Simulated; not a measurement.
Two structures of CH₇FGaN, singlet, reached by relaxing down either side of one saddle point (PBE0-D4/def2-TZVP). Energies are electronic, without zero-point energy. Computed with an electronic-structure code (basis: def2-TZVPP and def2-QZVPP); correlated methods freeze the cores. Filled d shells of the heavier atoms are correlated. The def2 sets are not built for correlating such inner shells, so the correlated values are less sure here. Extrapolation: Hartree–Fock as exp(−7.88 √X), correlation as X^−2.97. First:

```
atom    x (Å)    y (Å)    z (Å)
 Ga1   0.0020  -0.4048  -0.4406
  F2   1.1158  -0.0175  -1.7595
  C3   0.7498  -0.8115   1.3055
  N4  -1.7064  -0.3817  -1.0181
  H5   0.9740   2.3417  -0.5848
  H6   0.6027   2.6571  -0.0167
  H7   1.3969   0.0068   1.6248
  H8  -0.0306  -0.9608   2.0519
  H9   1.3573  -1.7161   1.2451
 H10  -2.5093  -0.5655  -0.4433
 H11  -1.9522  -0.1478  -1.9645
```

Second:

| atom | x (Å) | y (Å) | z (Å) |
| --- | --- | --- | --- |
| Ga1 | -0.3641 | 0.2594 | 0.0085 |
| F2 | 2.2412 | 1.4471 | -1.6124 |
| C3 | 0.6414 | -0.7543 | 1.3393 |
| N4 | -1.8664 | -0.3763 | -0.7767 |
| H5 | 1.4343 | 1.6939 | -1.2101 |
| H6 | 0.0064 | 1.7276 | -0.4691 |
| H7 | 1.6793 | -0.8577 | 1.0158 |
| H8 | 0.6455 | -0.2257 | 2.2952 |
| H9 | 0.2188 | -1.7480 | 1.4923 |
| H10 | -2.2523 | -1.2887 | -0.6034 |
| H11 | -2.3842 | 0.1225 | -1.4796 |

Problem. Which bonds change from the first to the second?

Solution. CH₅FGaN ([CH3][Ga]([NH2])[F]) + H₂ → CH₆GaN ([CH3][GaH][NH2]) + HF; bonds formed: Ga1–H6, F2–H5; bonds broken: Ga1–F2, H5–H6.

Problem. Give the saddle point's structure and its height above each. (An estimate is asked for; the value comes from the calculation.)

Solution. Computed: 1.275 eV above the first and 0.569 eV above the second (CCSD(T) at an estimated basis limit (MP2 extrapolated from triple and quadruple zeta, plus CCSD(T) − MP2 in triple zeta)).
```
atom    x (Å)    y (Å)    z (Å)
 Ga1  -0.0975   0.1622  -0.1292
  F2   1.2649   0.6823  -1.5684
  C3   0.7826  -0.7181   1.3654
  N4  -1.7147  -0.1603  -0.8940
  H5   0.8048   1.5669  -0.9465
  H6   0.1837   1.9209  -0.2125
  H7   1.8628  -0.5999   1.2745
  H8   0.4640  -0.2751   2.3109
  H9   0.5450  -1.7828   1.3878
 H10  -2.1380  -1.0708  -0.8189
 H11  -1.9576   0.2746  -1.7691
```

T1 diagnostic: at most 0.013.

Labels in which every atom is bracketed show which atoms are joined, not bond orders.

For scale, one of the runs: CCSD(T)/def2-TZVPP, 239 basis functions, launched by `dft run in.yaml --threads 8 --pin off --events-out ev --progress --plain --max-ram 19148MiB`. Time: 45 s of wall clock on 8 CPU threads of an Intel Xeon Platinum 8488C; the host was shared. Peak host memory: 4.8 GiB.
